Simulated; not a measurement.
The numbers below are computed, except where a source is named.
Q: Neutral roentgenium, configuration [Rn] 5f14 6d10 7s1 (a chosen configuration; the ground configuration is not known). Code: a radial shooting solver on a logarithmic mesh with Libxc functionals. Model: scalar-relativistic Kohn-Sham, PBEsol, spin-polarised, spherical densities, finite nucleus; open shells are filled with parallel spins first (spin-orbit coupling, left out, can overturn this in heavy ions); Fermi nuclear charge, rms radius 6.05 fm (estimated from 0.836 A^(1/3) + 0.57 fm). Some entries of the table are withheld. Estimate them.

| orbital | occ. | eigenvalue (eV) | <r^2> (bohr^2) |
|---|---|---|---|
| 1s up | 1 | -187422.0 | 0.0001453 |
| 1s down | 1 | -187422.0 | 0.0001453 |
| 2s up | 1 | -37975.32 | 0.002115 |
| 2s down | 1 | -37975.31 | 0.002115 |
| 2p up | 3 | -28728.89 | 0.002181 |
| 2p down | 3 | -28728.88 | 0.002181 |
| 3s up | 1 | -10144.54 | 0.01375 |
| 3s down | 1 | -10144.54 | 0.01375 |
| 3p up | 3 | -7674.365 | 0.01640 |
| 3p down | 3 | -7674.358 | 0.01640 |
| 3d up | 5 | -6142.890 | 0.01400 |
| 3d down | 5 | -6142.884 | 0.01400 |
| 4s up | 1 | -2874.800 | 0.06147 |
| 4s down | 1 | -2874.791 | 0.06147 |
| 4p up | 3 | -2075.192 | 0.07748 |
| 4p down | 3 | -2075.181 | 0.07748 |
| 4d up | 5 | -1492.488 | 0.08359 |
| 4d down | 5 | -1492.477 | 0.08359 |
| 4f up | 7 | -947.1132 | 0.07578 |
| 4f down | 7 | -947.1023 | 0.07578 |
| 5s up | 1 | -732.7094 | 0.2379 |
| 5s down | 1 | -732.6961 | 0.2379 |
| 5p up | 3 | -467.2081 | 0.3188 |
| 5p down | 3 | -467.1912 | 0.3188 |
| 5d up | 5 | -256.1882 | 0.4114 |
| 5d down | 5 | -256.1641 | 0.4114 |
| 6s up | 1 | -125.9382 | 1.007 |
| 6s down | 1 | -125.9119 | 1.007 |
| 5f up | 7 | -63.0888 | 0.6217 |
| 5f down | 7 | -63.0600 | 0.6214 |
| 6p up | 3 | -56.1869 | 1.613 |
| 6p down | 3 | -56.1150 | 1.608 |
| 7s up | 1 | -8.6589 | 7.463 |
| 7s down | 0 | -8.0251 | 7.534 |
| 6d up | 5 | -6.5661 | (1) |
| 6d down | 5 | -6.1861 | (2) |

A: 
(1) 6d up <r^2> (bohr^2): 4.130
(2) 6d down <r^2> (bohr^2): 4.062

The run behind this took 0.37 s (wall time) on one thread (processor not recorded).
